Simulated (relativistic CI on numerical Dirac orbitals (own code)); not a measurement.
## Forbidden transitions in Cf XIX

Calculated at this level of theory: Dirac-Coulomb-Breit CI, KLI orbitals optimised for each configuration, model QED, unscaled Slater integrals (own radial code, finite nucleus).

Configurations in the expansion (outside the closed core [Xe] 4f14): 5d¹⁰6s², 5d¹⁰6s5f, 5d¹⁰6s6p, 5d¹⁰6s6d, 5d⁹6s²5f, 5d¹⁰6s6f, 5d¹⁰5f6d, 5d¹⁰6p6d, 5d¹⁰6s6g, 5d¹⁰5f5g, 5d¹⁰5f², 5d⁹5f³, 5d¹⁰6p², 5d⁹5f6p², 5d¹⁰5f6p, 5d⁹5f²6p. Double excitations out of closed p, d and f shells are left out; levels of such configurations are missing from the list, as are those of other unlisted configurations, and high levels can miss mixing partners.

| λ vac (nm) | Lower | Upper | Type | A (s⁻¹) | E lower (cm⁻¹) | E upper (cm⁻¹) |
| --- | --- | --- | --- | --- | --- | --- |
| 9.3837 | 5d¹⁰5f² ³H6 [13] | 5d⁹5f³ ³K°8 [181] | M2 | 5.25e+02 | 398193 | 1463874 |
| 9.4239 | 5d¹⁰6s5f ³F°2 [2] | 5d⁹6s²5f ³G°3 [84] | E2 | 3.09e+06 | 166854 | 1227983 |
| 9.4606 | 5d¹⁰6s5f ³F°3 [3] | 5d⁹6s²5f ³G°3 [84] | E2 | 4.84e+06 | 170972 | 1227983 |
| 9.4777 | 5d¹⁰5f² ³H6 [13] | 5d⁹5f³ ⁵I°8 [164] | M2 | 9.10e+02 | 398193 | 1453300 |
| 9.4857 | 5d¹⁰6s5f ³F°4 [4] | 5d⁹6s²5f ³G°4 [86] | E2 | 4.61e+06 | 187624 | 1241846 |
| 9.4958 | 5d¹⁰6s5f ³F°4 [4] | 5d⁹6s²5f ¹F°3 [85] | E2 | 4.53e+06 | 187624 | 1240723 |
| 9.5757 | 5d¹⁰6s5f ¹F°3 [5] | 5d⁹6s²5f ³G°4 [86] | E2 | 4.40e+06 | 197540 | 1241846 |
| 9.5809 | 5d¹⁰6s5f ³F°3 [3] | 5d⁹6s²5f ³D°2 [82] | E2 | 3.72e+06 | 170972 | 1214721 |
| 9.5860 | 5d¹⁰6s5f ¹F°3 [5] | 5d⁹6s²5f ¹F°3 [85] | E2 | 4.34e+06 | 197540 | 1240723 |
| 9.6121 | 5d¹⁰6s5f ³F°4 [4] | 5d⁹6s²5f ³G°3 [84] | E2 | 1.65e+06 | 187624 | 1227983 |
| 9.6359 | 5d¹⁰6s5f ³F°4 [4] | 5d⁹6s²5f ¹H°5 [83] | E2 | 3.16e+06 | 187624 | 1225405 |
| 9.6590 | 5d¹⁰6s5f ³F°2 [2] | 5d⁹6s²5f ¹D°2 [81] | E2 | 1.54e+06 | 166854 | 1202159 |
| 9.6976 | 5d¹⁰6s5f ³F°3 [3] | 5d⁹6s²5f ¹D°2 [81] | E2 | 2.78e+06 | 170972 | 1202159 |
| 9.7117 | 5d¹⁰6s5f ³F°2 [2] | 5d⁹6s²5f ³H°4 [80] | E2 | 4.72e+06 | 166854 | 1196536 |
| 9.7289 | 5d¹⁰6s5f ¹F°3 [5] | 5d⁹6s²5f ¹H°5 [83] | E2 | 5.48e+06 | 197540 | 1225405 |
| 9.7362 | 5d¹⁰6s5f ³F°4 [4] | 5d⁹6s²5f ³D°2 [82] | E2 | 4.67e+06 | 187624 | 1214721 |
| 9.7507 | 5d¹⁰6s5f ³F°3 [3] | 5d⁹6s²5f ³H°4 [80] | E2 | 3.62e+06 | 170972 | 1196536 |
| 9.8567 | 5d¹⁰6s5f ³F°4 [4] | 5d⁹6s²5f ¹D°2 [81] | E2 | 2.33e+06 | 187624 | 1202159 |
| 9.9540 | 5d¹⁰6s5f ¹F°3 [5] | 5d⁹6s²5f ¹D°2 [81] | E2 | 1.97e+06 | 197540 | 1202159 |
| 10.622 | 5d¹⁰5f² ¹I6 [18] | 5d¹⁰5f5g ³K°8 [109] | M2 | 7.47e+03 | 420439 | 1361867 |
| 25.574 | 5d¹⁰5f6d ³H°6 [62] | 5d⁹5f³ ³K°8 [181] | E2 | 7.07e+02 | 1072851 | 1463874 |
| 26.285 | 5d¹⁰5f6d ³H°6 [62] | 5d⁹5f³ ⁵I°8 [164] | E2 | 9.52e+02 | 1072851 | 1453300 |
| 34.600 | 5d¹⁰5f6d ³H°6 [62] | 5d¹⁰5f5g ³K°8 [109] | E2 | 1.33e+05 | 1072851 | 1361867 |
| 37.420 | 5d¹⁰6s5f ³F°3 [3] | 5d¹⁰6s6p ³P°2 [21] | E2 | 9.53e+03 | 170972 | 438211 |
| 38.151 | 5d⁹6s²5f ³H°6 [69] | 5d¹⁰5f5g ³K°8 [109] | E2 | 4.56e+03 | 1099754 | 1361867 |
| 39.906 | 5d¹⁰6s5f ³F°4 [4] | 5d¹⁰6s6p ³P°2 [21] | E2 | 3.40e+04 | 187624 | 438211 |
| 43.447 | 5d¹⁰6s6p ³P°0 [6] | 5d¹⁰6s6p ³P°2 [21] | E2 | 1.40e+04 | 208048 | 438211 |
| 46.689 | 5d¹⁰6s6p ³P°1 [7] | 5d¹⁰6s6p ³P°2 [21] | E2 | 1.68e+04 | 224026 | 438211 |
| 46.689 | 5d¹⁰6s6p ³P°1 [7] | 5d¹⁰6s6p ³P°2 [21] | M1 | 9.19e+04 | 224026 | 438211 |
| 531.74 | 5d¹⁰5f² ³H4 [8] | 5d¹⁰5f² ³H5 [10] | M1 | 1.49e+02 | 364546 | 383352 |

Terms are leading LS components. Brackets give the number of a level in order of energy, since labels repeat. The list gives strong lines, with weight on those to low levels, among the lowest 200 of 1421 levels, so that lines to higher ones, which can be the strongest, are missing. Levels whose partners in the same complex of configurations lie outside the list can be far off, and so can their lines. Rates are taken at the computed energies, electric ones in the length gauge.

At this charge transitions that keep the count of f electrons are usually good to a few per cent. Terms inside the open d or f shell come out 10 to 20 % too wide with unscaled integrals. Levels that differ in their count of f electrons can be misplaced by several ten thousand cm⁻¹, since the correlation energy of f electrons is missing or only estimated; rates across such gaps can be off by orders of magnitude.

LS names give the leading component of a level, which can be under half, so a name can repeat, a term be missing and a line seem to break the LS rules.

Timing: the calculation behind this needed 3.6 s of wall time on one thread of Intel Xeon Platinum 8259CL (Skylake/Cascade Lake). The host was shared, so the time is rough.
